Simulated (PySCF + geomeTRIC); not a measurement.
Species: CH4BO, SMILES `BC=[OH+]` (charge 1, multiplicity 1).

Q: Give a relaxed geometry from PySCF + geomeTRIC with TPSSh-D3(BJ)/def2-TZVP.

A: This is not unique; one that fits is the end point of this relaxation (other conformers can exist; outside a Z-matrix the atoms follow the SMILES, hydrogens last).
Bonds (Å): B1–C2 1.559, B1–H4 1.188, B1–H5 1.188, C2–O3 1.269, C2–H6 1.098, O3–H7 0.981. Bond angles (°): C2–B1–H4 117.9, C2–B1–H5 117.9, H4–B1–H5 124.2, B1–C2–O3 130.0, B1–C2–H6 118.9, O3–C2–H6 111.1, C2–O3–H7 115.8.
